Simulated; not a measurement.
Values are calculated unless marked as measured or tabulated.
Mc5+, configuration [Rn] 5f14 6d9 7s1 (not the ground configuration).

Level of theory: scalar-relativistic Kohn-Sham, PBEsol, spin-polarised, spherical densities, finite nucleus; open shells are filled with parallel spins first (spin-orbit coupling, left out, can overturn this in heavy ions); Fermi nuclear charge, rms radius 6.1 fm (estimated from 0.836 A^(1/3) + 0.57 fm) (a radial shooting solver on a logarithmic mesh with Libxc functionals).

Energy parts (hartree):
| part | energy |
|---|---|
| total | -50409.5708 |
| kinetic | 68396.1693 |
| electron-nucleus | -135624.1516 |
| Hartree | 17524.2207 |
| exchange-correlation | -705.8092 |

Orbitals (lengths in bohr, moments of r in powers of bohr):
[
 {"orbital": "1s up", "occ.": "1", "eigenvalue (hartree)": "-7601.405", "<r^2>": "0.0001276", "<r^4>": "5.222e-08"},
 {"orbital": "1s down", "occ.": "1", "eigenvalue (hartree)": "-7601.403", "<r^2>": "0.0001276", "<r^4>": "5.222e-08"},
 {"orbital": "2s up", "occ.": "1", "eigenvalue (hartree)": "-1570.554", "<r^2>": "0.001847", "<r^4>": "6.227e-06"},
 {"orbital": "2s down", "occ.": "1", "eigenvalue (hartree)": "-1570.551", "<r^2>": "0.001847", "<r^4>": "6.227e-06"},
 {"orbital": "2p up", "occ.": "3", "eigenvalue (hartree)": "-1156.563", "<r^2>": "0.001989", "<r^4>": "8.052e-06"},
 {"orbital": "2p down", "occ.": "3", "eigenvalue (hartree)": "-1156.561", "<r^2>": "0.001989", "<r^4>": "8.052e-06"},
 {"orbital": "3s up", "occ.": "1", "eigenvalue (hartree)": "-425.4070", "<r^2>": "0.01210", "<r^4>": "0.0002235"},
 {"orbital": "3s down", "occ.": "1", "eigenvalue (hartree)": "-425.4053", "<r^2>": "0.01210", "<r^4>": "0.0002235"},
 {"orbital": "3p up", "occ.": "3", "eigenvalue (hartree)": "-315.4119", "<r^2>": "0.01491", "<r^4>": "0.0003486"},
 {"orbital": "3p down", "occ.": "3", "eigenvalue (hartree)": "-315.4102", "<r^2>": "0.01491", "<r^4>": "0.0003486"},
 {"orbital": "3d up", "occ.": "5", "eigenvalue (hartree)": "-252.3740", "<r^2>": "0.01282", "<r^4>": "0.0002846"},
 {"orbital": "3d down", "occ.": "5", "eigenvalue (hartree)": "-252.3718", "<r^2>": "0.01282", "<r^4>": "0.0002846"},
 {"orbital": "4s up", "occ.": "1", "eigenvalue (hartree)": "-124.7978", "<r^2>": "0.05400", "<r^4>": "0.004154"},
 {"orbital": "4s down", "occ.": "1", "eigenvalue (hartree)": "-124.7951", "<r^2>": "0.05400", "<r^4>": "0.004154"},
 {"orbital": "4p up", "occ.": "3", "eigenvalue (hartree)": "-89.25533", "<r^2>": "0.06979", "<r^4>": "0.007022"},
 {"orbital": "4p down", "occ.": "3", "eigenvalue (hartree)": "-89.25270", "<r^2>": "0.06978", "<r^4>": "0.007022"},
 {"orbital": "4d up", "occ.": "5", "eigenvalue (hartree)": "-65.31041", "<r^2>": "0.07541", "<r^4>": "0.008567"},
 {"orbital": "4d down", "occ.": "5", "eigenvalue (hartree)": "-65.30743", "<r^2>": "0.07541", "<r^4>": "0.008567"},
 {"orbital": "4f up", "occ.": "7", "eigenvalue (hartree)": "-43.58636", "<r^2>": "0.06766", "<r^4>": "0.007645"},
 {"orbital": "4f down", "occ.": "7", "eigenvalue (hartree)": "-43.58351", "<r^2>": "0.06766", "<r^4>": "0.007644"},
 {"orbital": "5s up", "occ.": "1", "eigenvalue (hartree)": "-34.90583", "<r^2>": "0.2060", "<r^4>": "0.05866"},
 {"orbital": "5s down", "occ.": "1", "eigenvalue (hartree)": "-34.90057", "<r^2>": "0.2060", "<r^4>": "0.05866"},
 {"orbital": "5p up", "occ.": "3", "eigenvalue (hartree)": "-22.97761", "<r^2>": "0.2808", "<r^4>": "0.1104"},
 {"orbital": "5p down", "occ.": "3", "eigenvalue (hartree)": "-22.97249", "<r^2>": "0.2808", "<r^4>": "0.1104"},
 {"orbital": "5d up", "occ.": "5", "eigenvalue (hartree)": "-14.15816", "<r^2>": "0.3575", "<r^4>": "0.1857"},
 {"orbital": "5d down", "occ.": "5", "eigenvalue (hartree)": "-14.15248", "<r^2>": "0.3574", "<r^4>": "0.1855"},
 {"orbital": "5f up", "occ.": "7", "eigenvalue (hartree)": "-6.15437", "<r^2>": "0.4960", "<r^4>": "0.3982"},
 {"orbital": "5f down", "occ.": "7", "eigenvalue (hartree)": "-6.14617", "<r^2>": "0.4950", "<r^4>": "0.3957"},
 {"orbital": "6s up", "occ.": "1", "eigenvalue (hartree)": "-8.52297", "<r^2>": "0.8235", "<r^4>": "0.9403"},
 {"orbital": "6s down", "occ.": "1", "eigenvalue (hartree)": "-8.50766", "<r^2>": "0.8215", "<r^4>": "0.9349"},
 {"orbital": "6p up", "occ.": "3", "eigenvalue (hartree)": "-5.17665", "<r^2>": "1.276", "<r^4>": "2.306"},
 {"orbital": "6p down", "occ.": "3", "eigenvalue (hartree)": "-5.14857", "<r^2>": "1.269", "<r^4>": "2.278"},
 {"orbital": "6d up", "occ.": "5", "eigenvalue (hartree)": "-2.75559", "<r^2>": "2.182", "<r^4>": "7.075"},
 {"orbital": "6d down", "occ.": "4", "eigenvalue (hartree)": "-2.71051", "<r^2>": "2.166", "<r^4>": "6.997"},
 {"orbital": "7s up", "occ.": "1", "eigenvalue (hartree)": "-2.49077", "<r^2>": "3.771", "<r^4>": "19.63"},
 {"orbital": "7s down", "occ.": "0", "eigenvalue (hartree)": "-2.43485", "<r^2>": "3.793", "<r^4>": "19.94"}
]

The highest occupied level is 7s up at -67.777 eV. The electron density at the nucleus is 5.376e+07 e/bohr^3 (large components only).

The run behind this took 0.31 s of wall time on one thread (processor not recorded).
